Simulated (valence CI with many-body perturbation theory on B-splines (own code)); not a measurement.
# Sg LXXV: calculated level list

Level of theory: relativistic CI+MBPT: four valence electrons over a frozen Dirac-Fock core [Ar] 3d10, a basis of 11 s, 11 p, 10 d, 8 f, 5 g, 2 h functions for each j, with the one-electron correlation potential Σ1, the two-electron term Σ2, the three-electron term Σ3, Breit, model QED; selected CI, second order for the rest, scaled by the run's own slope (own B-spline code, finite nucleus).

No measured spectrum was set against this ion. As an estimate, large intervals hold to a few tenths of a per cent, small ones and those within an open d or f shell to about a per cent. Among the levels kept, up to 590 cm⁻¹ of a level comes from second order outside the variational space, and about a tenth of that is noise between levels of different J, which matters for small intervals.

Levels 46 to 90 of 170, with energies above the lowest level, (4s^2 4p1/2^2) J=0. "Leading %" is the weight of the configuration and term that name the level; weights of strongly mixed levels are sums over their largest components and can fall short. In the jj column 3d3/2^4 stands for four electrons in 3d with j = 3/2. Lifetimes count E1, E2, E3, M1 and M2 decay at the calculated energies, and are blank where another channel may lead or the interval is too uncertain; long ones can be off by a factor of two.

| No. | Configuration | Term | J | E (eV) | Leading % | Leading jj | Lifetime |
| --- | --- | --- | --- | --- | --- | --- | --- |
| 46 | 4s 4p2 4d | 1F | 3 | 1852.1 | 25 | 4s 4p1/2 4p3/2 4d3/2 (99 %) | 49.9 fs |
| 47 | 4s 4p2 4d | 3D | 1 | 1853.5 | 22 | 4s 4p1/2 4p3/2 4d3/2 (99 %) | 48.0 fs |
| 48 | 4s 4p2 4d | 3D | 2 | 1856.0 | 30 | 4s 4p1/2 4p3/2 4d3/2 (95 %) | 38.1 fs |
| 49 | 4s 4p2 4d | 3D | 1 | 1857.3 | 37 | 4s 4p1/2 4p3/2 4d3/2 (99 %) | 48.4 fs |
| 50 | 4s 4p2 4d | 3G | 3 | 1857.4 | 26 | 4s 4p1/2 4p3/2 4d3/2 (98 %) | 48.8 fs |
| 51 | 4s 4p2 4d | 3D | 1 | 1879.1 | 37 | 4s 4p1/2 4p3/2 4d3/2 (98 %) | 24.7 fs |
| 52 | 4s 4p2 4d | 3F | 2 | 1881.4 | 31 | 4s 4p1/2 4p3/2 4d3/2 (90 %) | 25.1 fs |
| 53 | 4s 4p2 4d | 3P | 0 | 1883.6 | 68 | 4s 4p1/2 4p3/2 4d3/2 (84 %) | 27.7 fs |
| 54 | 4s 4p2 4d | 5D | 4 | 1942.4 | 46 | 4s 4p1/2 4p3/2 4d5/2 (100 %) | 9.99 ps |
| 55 | 4s2 4d2 | 3F | 2 | 1951.2 | 62 | 4s^2 4d3/2^2 (89 %) | 20.8 fs |
| 56 | 4s 4p2 4d | 3G | 5 | 1959.8 | 64 | 4s 4p1/2 4p3/2 4d5/2 (99 %) | 21.9 ps |
| 57 | 4s 4p2 4d | 3P | 2 | 1960.6 | 36 | 4s 4p1/2 4p3/2 4d5/2 (98 %) | 278 fs |
| 58 | 4s2 4d2 | 3P | 0 | 1966.9 | 57 | 4s^2 4d3/2^2 (90 %) | 20.4 fs |
| 59 | 4s 4p2 4d | 3F | 3 | 1969.6 | 40 | 4s 4p1/2 4p3/2 4d5/2 (98 %) | 402 fs |
| 60 | 4s 4p2 4d | 3D | 3 | 1976.6 | 62 | 4s 4p1/2 4p3/2 4d5/2 (98 %) | 238 fs |
| 61 | 4s 4p2 4d | 3P | 1 | 1978.5 | 33 | 4s 4p1/2 4p3/2 4d5/2 (98 %) | 463 fs |
| 62 | 4s 4p2 4d | 3F | 4 | 1980.9 | 39 | 4s 4p1/2 4p3/2 4d5/2 (96 %) | 311 fs |
| 63 | 4s 4p2 4d | 1D | 2 | 1982.8 | 34 | 4s 4p1/2 4p3/2 4d5/2 (96 %) | 197 fs |
| 64 | 4s 4p2 4d | 3D | 3 | 1987.8 | 42 | 4s 4p1/2 4p3/2 4d5/2 (98 %) | 61.3 fs |
| 65 | 4s 4p2 4d | 3F | 4 | 1991.0 | 58 | 4s 4p1/2 4p3/2 4d5/2 (95 %) | 97.9 fs |
| 66 | 4s 4p2 4d | 3D | 1 | 1992.9 | 37 | 4s 4p1/2 4p3/2 4d5/2 (96 %) | 133 fs |
| 67 | 4s 4p2 4d | 3S | 1 | 2003.0 | 29 | 4s 4p1/2 4p3/2 4d5/2 (97 %) | 136 fs |
| 68 | 4s 4p2 4d | 3P | 0 | 2003.5 | 52 | 4s 4p1/2 4p3/2 4d5/2 (95 %) | 253 fs |
| 69 | 4s 4p2 4d | 3D | 2 | 2005.2 | 39 | 4s 4p1/2 4p3/2 4d5/2 (95 %) | 76.6 fs |
| 70 | 4s 4p2 4d | 1F | 3 | 2006.9 | 45 | 4s 4p1/2 4p3/2 4d5/2 (95 %) | 73.5 fs |
| 71 | 4s 4p2 4d | 3P | 2 | 2009.7 | 43 | 4s 4p1/2 4p3/2 4d5/2 (96 %) | 59.2 fs |
| 72 | 4p3 4d | 3D° | 2 | 2041.4 | 29 | 4p1/2^2 4p3/2 4d3/2 (92 %) | 166 fs |
| 73 | 4p3 4d | 3P° | 0 | 2047.4 | 61 | 4p1/2^2 4p3/2 4d3/2 (93 %) | 135 fs |
| 74 | 4p3 4d | 3D° | 1 | 2051.9 | 35 | 4p1/2^2 4p3/2 4d3/2 (96 %) | 111 fs |
| 75 | 4p3 4d | 3F° | 3 | 2053.2 | 27 | 4p1/2^2 4p3/2 4d3/2 (96 %) | 85.2 fs |
| 76 | 4s2 4d2 | 3F | 3 | 2068.6 | 54 | 4s^2 4d3/2 4d5/2 (54 %) | 67.9 fs |
| 77 | 4s2 4d2 | 1G | 4 | 2070.7 | 41 | 4s^2 4d3/2 4d5/2 (51 %) | 66.5 fs |
| 78 | 4s2 4d2 | 3P | 2 | 2077.7 | 27 | 4s^2 4d3/2 4d5/2 (57 %) | 57.6 fs |
| 79 | 4s2 4d2 | 3P | 1 | 2085.2 | 91 | 4s^2 4d3/2 4d5/2 (91 %) | 39.2 fs |
| 80 | 4s2 4d2 | 3F | 3 | 2086.1 | 39 | 4s^2 4p3/2 4f5/2 (56 %) | 76.0 fs |
| 81 | 4s2 4p 4f | 3D | 2 | 2089.3 | 30 | 4s^2 4p3/2 4f5/2 (62 %) | 93.0 fs |
| 82 | 4s2 4p 4f | 3D | 1 | 2089.6 | 95 | 4s^2 4p3/2 4f5/2 (95 %) | 465 fs |
| 83 | 4s 4p 4d2 | 5G° | 2 | 2093.7 | 52 | 4s 4p1/2 4d3/2^2 (96 %) | 132 fs |
| 84 | 4s2 4p 4f | 3G | 4 | 2101.2 | 33 | 4s^2 4p3/2 4f5/2 (49 %) | 90.4 fs |
| 85 | 4s 4p 4d2 | 3G° | 3 | 2109.7 | 25 | 4s 4p1/2 4d3/2^2 (97 %) | 129 fs |
| 86 | 4s2 4p 4f | 3G | 5 | 2123.6 | 99 | 4s^2 4p3/2 4f7/2 (99 %) | 1.25 ps |
| 87 | 4s2 4p 4f | 3D | 3 | 2124.1 | 42 | 4s^2 4p3/2 4f7/2 (98 %) | 1.29 ps |
| 88 | 4s2 4p 4f | 3F | 4 | 2125.8 | 52 | 4s^2 4p3/2 4f7/2 (83 %) | 690 fs |
| 89 | 4s 4p 4d2 | 3P° | 0 | 2125.9 | 50 | 4s 4p1/2 4d3/2^2 (93 %) | 43.1 fs |
| 90 | 4s 4p 4d2 | 3D° | 1 | 2135.1 | 27 | 4s 4p1/2 4d3/2^2 (99 %) | 40.0 fs |

Timing: the run behind this took 2.6 min (wall time) on one thread of Arm Neoverse V1. The host was shared with other jobs, which can slow a run.
